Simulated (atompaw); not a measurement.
# plutonium: PAW (atompaw) pseudisation with PBE, scalar-relativistic reference atom.

Pu, PAW, made with atompaw 4.2.0.5 (PBE, scalar-relativistic). Core [Rn], reference 5f6 6d0 7s0 7p0 (charge +2). Waves: 7s (bound, empty): rc 3.00 bohr; 7s channel at -0.75 Ry: rc 3.00 bohr; 7p (bound, empty): rc 3.00 bohr; 7p channel at 3.3 Ry: rc 3.00 bohr; 6d (bound, empty): rc 3.00 bohr; 6d channel at 1.75 Ry: rc 3.00 bohr; 5f (bound): rc 2.00 bohr; 5f channel at 0.35 Ry: rc 3.00 bohr. Local part: bessel scheme, radius 2.25 bohr. Core correction: smooth core density matched at 1.60 bohr. Augmentation charge: sinc compensation charge, radius 2.20 bohr; PAW radius 3.00 bohr; waves and projectors: custom rrkj gramschmidtortho.

Estimate the cutoffs (Ry, on a coarse ladder) from which the occupation-weighted sum of valence levels, in a spherical-Bessel basis at the reference potential, stays within 10 and 1 mRy of its value at 400 Ry.

35 Ry and 55 Ry.

Does the potential have ghost states?

Ghost states, extra bound levels that the all-electron valence spectrum of the same l lacks: s at -32.3 eV, p at -23.5 eV. A true bound ghost makes a file unfit for plane-wave use.

Is the overlap operator S = 1 + Σ q|β⟩⟨β| positive definite (Bessel basis up to 400 Ry)?

Barely: its lowest eigenvalue is 0.004 (p channel).

The atompaw run behind this took 24 s on one thread (processor not recorded).
